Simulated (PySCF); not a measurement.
AlCl2H3O2Si, SMILES [Al]([OH])([SiH](Cl)Cl)[OH]. Atoms are numbered in the order given.

```xyz
9

Si    -0.8388    -0.4551    -0.1521
Cl    -1.5110    -0.0784     1.7939
Cl    -1.5289     1.0796    -1.4025
Al     1.5842    -0.3213    -0.1392
O      2.4405    -1.7519     0.1719
O      2.4213     1.1358    -0.3927
H     -1.5129    -1.7016    -0.6012
H      3.3953    -1.8414     0.2483
H      2.0499     1.9989    -0.5953
```
Charge 0, spin multiplicity 1.

Geometry: B3LYP-D3(BJ)/def2-SVP. The structure was generated by enumeration; whether it is a known compound was not checked. The values are those of a single conformer.

Computed with CAM-B3LYP/def2-TZVP in PySCF.

ESP charges are fitted to the potential on shells at 1.4 to 2.0 van der Waals radii. Atomic charges (e):

```json
[
 {"atom": "Si1", "IAO": "0.58", "Löwdin": "[?]", "Mulliken": "0.32", "ESP fit": "-0.11", "meta-Löwdin": "0.55"},
 {"atom": "Cl2", "IAO": "-0.33", "Löwdin": "[?]", "Mulliken": "-0.23", "ESP fit": "-0.10", "meta-Löwdin": "-0.30"},
 {"atom": "Cl3", "IAO": "-0.33", "Löwdin": "[?]", "Mulliken": "-0.24", "ESP fit": "-0.12", "meta-Löwdin": "-0.31"},
 {"atom": "Al4", "IAO": "1.10", "Löwdin": "-0.12", "Mulliken": "0.62", "ESP fit": "1.02", "meta-Löwdin": "0.99"},
 {"atom": "O5", "IAO": "-0.83", "Löwdin": "-0.12", "Mulliken": "-0.55", "ESP fit": "-0.82", "meta-Löwdin": "-0.78"},
 {"atom": "O6", "IAO": "-0.83", "Löwdin": "-0.13", "Mulliken": "-0.54", "ESP fit": "-0.80", "meta-Löwdin": "-0.78"},
 {"atom": "H7", "IAO": "-0.11", "Löwdin": "[?]", "Mulliken": "-0.02", "ESP fit": "0.08", "meta-Löwdin": "-0.08"},
 {"atom": "H8", "IAO": "0.37", "Löwdin": "0.19", "Mulliken": "0.32", "ESP fit": "0.45", "meta-Löwdin": "0.35"},
 {"atom": "H9", "IAO": "0.37", "Löwdin": "0.18", "Mulliken": "0.32", "ESP fit": "0.41", "meta-Löwdin": "0.36"}
]
```

### Question
Fill in the missing entries. (Estimate from the structure and the level; the computed values follow.)

### Answer

- Si1, Löwdin: -0.36
- Cl2, Löwdin: 0.20
- Cl3, Löwdin: 0.19
- H7, Löwdin: -0.03
